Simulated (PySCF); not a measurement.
Match the calculated data to a structure.

All candidates are C5H14Ge.

* XPS: C1s 290.0, C1s 290.1, C1s 290.3 (×3) eV [ΔSCF SCAN, pcX-2 on the ionised atom, pcseg-1 elsewhere, spin-free X2C]
* 13C NMR: chemical shifts (computed TMS as zero) by class: 29.9 (3 C), 24.1 (1 C), -8.9 (1 C) ppm [GIAO B3LYP/pcSseg-1 (pcSseg-2 on Ge)]
* UV, first state: lowest singlet excitation: 6.68 eV (186 nm, f = 0.037) [TDDFT B3LYP/def2-SVPD]
* 1H NMR: chemical shifts (computed TMS as zero) by class: 3.87 (2 H), 1.08 (9 H), 0.30 (3 H) ppm [GIAO B3LYP/pcSseg-1 (pcSseg-2 on Ge)]
* NMR, other nuclei: isotropic shieldings of nuclei other than C and H, by class: 1378 (1 Ge) ppm [GIAO B3LYP/pcSseg-1 (pcSseg-2 on Ge)]
* Triplet: lowest triplet excitation (Tamm–Dancoff): 6.57 eV [TDA B3LYP/def2-SVPD]
* Rotational structure: rotational constants A, B, C: 3.288, 1.613, 1.458 GHz [PBE0-D3(BJ)/def2-SVP]
* Polarisability: 95.9 au [B3LYP/def2-SVPD]
* Dipole: 0.69 D [B3LYP/def2-SVPD]
* Couplings: largest of the computed one-bond spin–spin couplings (means over like bonds): 13C–1H +124.1 (×3), 13C–1H +120.5 (×9), 13C–13C +28.5 (×3) Hz [PBE/pcJ-1 (pcSseg-1 on Ge), spin–dipole term left out]

The electronic properties come from PySCF, for the isolated species, density fitting. Levels stand in brackets. Geometry: PBE0-D3(BJ)/def2-SVP; no solvent, vibrations or thermal averaging. The calculation (core ionisation apart) is non-relativistic and has no spin–orbit coupling, an omission that weighs most on germanium. Each NMR value is the plain mean over a class of atoms that symmetry, rotation or inversion makes alike.

Question: Which candidate is it?
A. `[H][Ge]([H])([CH3])[CH2]CCC` (GeH2Me(nBu))
B. `[H][Ge]([H])([CH3])[C](C)(C)C` (GeH2Me(tBu))
C. `C[CH2][Ge]([CH3])([CH3])[CH3]` (GeEtMe3)

Answer: B. It is `[H][Ge]([H])([CH3])[C](C)(C)C`. 5 carbons fall into 3 classes; from least to most shielded: carbon bonded to C and 3 H (29.9 ppm, 3 C, up to 2.1 ppm apart in this geometry), carbon bonded to 3 C and Ge (24.1 ppm), carbon bonded to Ge and 3 H (-8.9 ppm). Hydrogen classes from least to most shielded: 2 H on a germanium bonded to 2 C and 2 H (3.87 ppm), 9 H on 3 like atoms (carbon bonded to C and 3 H) (1.08 ppm), 3 H on a carbon bonded to Ge and 3 H (0.30 ppm). The other shieldings belong to: 1378 ppm, germanium bonded to 2 C and 2 H. The couplings run between: +124.1 Hz, carbon bonded to Ge and 3 H and its hydrogen (with 2 like pairs); +120.5 Hz, carbon bonded to C and 3 H and its hydrogen (with 8 like pairs); +28.5 Hz, carbon bonded to 3 C and Ge and carbon bonded to C and 3 H (with 2 like pairs). The core levels belong to: C1s 290.0 eV, carbon bonded to Ge and 3 H; C1s 290.1 eV, carbon bonded to 3 C and Ge; C1s 290.3 eV, carbon bonded to C and 3 H. One atom of each topological class was ionised and stands for its class. No core level of Ge was computed. By its constants the optimised geometry is an asymmetric top. NMR values of atoms bound to Ge lack the spin–orbit term that these neighbours bring.

The others, at the same levels:
- `[H][Ge]([H])([CH3])[CH2]CCC` fails: it has 5 carbon classes against 3; its computed 13C shifts are 31.8 (1 C), 29.4 (1 C), 15.1 (1 C), 14.2 (1 C), -5.5 (1 C) ppm, core binding energies are C1s 289.9, C1s 290.1, C1s 290.4, C1s 290.4, C1s 290.4 eV and 1H shifts are 3.92 (2 H), 1.40 (2 H), 1.38 (2 H), 0.98 (3 H), 0.73 (2 H), 0.32 (3 H) ppm.
- `C[CH2][Ge]([CH3])([CH3])[CH3]` fails: its computed 13C shifts are 13.2 (1 C), 11.1 (1 C), -2.8 (3 C) ppm, core binding energies are C1s 289.7, C1s 289.8 (×3), C1s 290.4 eV and 1H shifts are 1.11 (3 H), 0.59 (2 H), 0.11 (9 H) ppm.

Cost: 9 timed runs behind this (inputs of 20 atoms) took 36 s to 3.5 min of wall time each (median 1.9 min), on one thread of various AMD EPYC and Intel Xeon processors. Among them: B3LYP/pcSseg-1 Ge:pcSseg-2 NMR shielding (3 runs), 36 s to 1.8 min each; PBE/pcJ-1 Ge:pcSseg-1 indirect spin-spin coupling, 3.3 min; PBE0-D3(BJ)/def2-SVP geometry optimisation, 3.4 min; TDDFT B3LYP/def2-SVPD, 3.5 min. This isn't a like-for-like benchmark. The hosts were shared with other jobs, which can slow a run.
